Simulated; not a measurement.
Values are calculated unless marked as measured or tabulated.
Kinetic energies: the exact non-interacting value of the Kohn-Sham orbitals and orbital-free approximations, in hartree. Species: Rg [Rn] 5f14 6d10 7s1; Zn [Ar] 3d10 4s2; Cd2+ [Kr] 4d10. Code: a radial shooting solver on a logarithmic mesh with Libxc functionals. Model: non-relativistic Kohn-Sham, PBE, spin-polarised, spherical densities, point nucleus. Every spin shell is full or empty, so the densities are truly spherical. Functionals are evaluated on that one density, not self-consistently.

| functional | Rg | Zn | Cd2+ |
|---|---|---|---|
| exact | 40074.9 | 1777.93 | 5463.91 |
| Thomas-Fermi | 38415 | 1665.0 | 5171.5 |
| von Weizsacker | 12700 | 877.43 | 2301.7 |
| TF + vW/9 | 39826 | 1762.5 | 5427.3 |
| TF + vW/5 | 40955 | 1840.5 | 5631.9 |
| revAPBEK | 40143 | 1782.0 | 5481.1 |
| Thakkar | 39731 | 1768.2 | 5433.9 |
| Pearson | 39778 | 1755.0 | 5413.4 |
| LKT | 45717 | 2192.9 | 6529.7 |
| PG1 | 44459 | 2106.5 | 6302.0 |
| Ernzerhof | 39896 | 1769.3 | 5442.9 |

Cost: 3 timed runs behind this took 0.17 to 0.35 s of wall time each, on one thread (processor not recorded).
